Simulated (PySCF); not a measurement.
**How the electrostatic solvation energy scales with the dielectric constant**

System: HO3W (SMILES [O]=[W+](=[O])[OH]), charge +1, singlet, geometry from GFN2-xTB (such geometries of metal compounds can be far from the true shape) (the multiplicity is a formal guess) (core potentials on W). Level: M062X/def2-SVP in PySCF. Sums are taken with unrounded values, so a last digit can differ.

IEF-PCM at a fixed geometry gives E(solvent) - E(gas) = -78.81 kcal/mol in methanol (ε = 32.613). Other solvents: 2-propanol (ε = 19.264), chloroform (ε = 4.7113), toluene (ε = 2.3741).

Problem. Estimate the other solvents by scaling with f(ε) = 1 - 1/ε (Born, for a charge).

Solution. f = 0.9693 for methanol; each estimate is -78.81 × f(ε)/0.9693.
| solvent | f(ε) | estimate (kcal/mol) | IEF-PCM run (kcal/mol) |
|---|---|---|---|
| 2-propanol | 0.9481 | -77.08 | -76.82 |
| chloroform | 0.7877 | -64.04 | -62.37 |
| toluene | 0.5788 | -47.06 | -44.67 |
A sphere with this energy has the Born radius q²f/(2|ΔE|) = 2.04 Å. Cavity and dispersion terms are in neither column.
